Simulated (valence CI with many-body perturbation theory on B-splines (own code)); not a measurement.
Values are calculated unless marked as measured or tabulated.
**Ladder of approximations for Ds CVI**

Level of theory: configuration interaction combined with many-body perturbation theory (CI+MBPT): three valence electrons over a frozen Dirac-Fock core [He], a basis of 11 s, 11 p, 9 d, 7 f, 5 g, 2 h, 1 i functions for each j, with the one-electron correlation potential Σ1, the two-electron term Σ2, the three-electron term Σ3, Breit, model QED; selected CI, second order for the rest (own B-spline code, finite nucleus).

The last digits are not significant, and no measured levels were compared; by estimate large intervals hold to a few tenths of a per cent, small ones and those within an open d or f shell to about a per cent.

Each rung adds one term. CI alone is the Dirac-Coulomb CI over the frozen core; QED comes last and gives the full result, which names the levels. Energies are above (2s^2 2p1/2) J=1/2 on the same rung, in × 10³ cm⁻¹.

Levels are named by their leading jj configuration (3d3/2^4 stands for four electrons in 3d with j = 3/2), which in mixed levels can hold well under half, so a name can repeat and another be missing. Letters in brackets count levels of one name in rising energy.

```tsv
Level	CI alone	Σ1	Σ2	Σ3	Breit	QED	Full
(2s 2p1/2^2) J=1/2	3962.1	-7.83	-5.36	-0.51	+797.60	-615.22	4130.7
(2s^2 2p3/2) J=3/2	84390	+7.83	-0.83	-1.03	-948.30	-45.01	83402
(2s 2p1/2 2p3/2) J=3/2 [a]	87019	+0.09	-2.28	-0.86	-288.82	-650.20	86077
(2s 2p1/2 2p3/2) J=5/2	87668	+0.09	-3.11	-1.09	-649.75	-649.79	86364
(2s 2p1/2 2p3/2) J=3/2 [b]	88639	+0.09	-4.48	-1.70	-427.01	-650.93	87555
(2s 2p1/2 2p3/2) J=1/2	88546	+0.09	-5.23	-1.64	-285.34	-650.96	87603
(2p1/2^2 2p3/2) J=3/2	92558	-7.60	-9.74	-1.81	+422.38	-1254.2	91707
(2s 2p3/2^2) J=5/2	171856	+8.10	-2.41	-1.44	-1436.8	-685.55	169738
(2s 2p3/2^2) J=1/2	173141	+8.10	-2.89	-1.80	-1105.6	-686.70	171352
(2s 2p3/2^2) J=3/2	173327	+8.10	-4.68	-1.77	-1269.0	-686.84	171373
(2p1/2 2p3/2^2) J=3/2	176245	+0.18	-6.38	-1.77	-633.71	-1305.2	174298
(2p1/2 2p3/2^2) J=5/2	176624	+0.18	-5.99	-1.77	-919.53	-1305.1	174392
(2p1/2 2p3/2^2) J=1/2	177173	+0.19	-5.74	-1.78	-540.99	-1305.7	175319
(2s^2 3s) J=1/2	238070	+9.43	-0.73	-1.77	-1067.0	+29.01	237039
(2s^2 3p1/2) J=1/2	239303	+7.34	-1.02	-1.77	-879.44	-166.36	238262
(2s 2p1/2 3s) J=1/2 [a]	240544	+1.84	-1.51	-1.77	-421.94	-569.50	239551
(2s 2p1/2 3s) J=3/2	241014	+1.74	-2.98	-1.77	-643.84	-571.67	239796
(2s 2p1/2 3s) J=1/2 [b]	241527	+1.83	-1.82	-1.77	-530.60	-569.05	240425
(2s 2p1/2 3p1/2) J=1/2 [a]	241520	-0.17	-1.52	-1.77	-233.95	-759.09	240523
```

The middle columns are the shifts that each term adds.

Problem. How does the ionisation energy move along the ladder, and which term matters most?

Solution. CI alone 50818, + Σ1 50819, + Σ2 50819, + Σ3 50819, + Breit 50665, + QED 50641 eV. The largest step is Breit, -154 eV. NIST lists 50700 ± 600 eV (theoretical).

Run time: the run behind this took 1.7 min (wall time) on one thread of Intel Xeon Platinum 8488C (Sapphire Rapids). The host was shared with other jobs, which can slow a run.
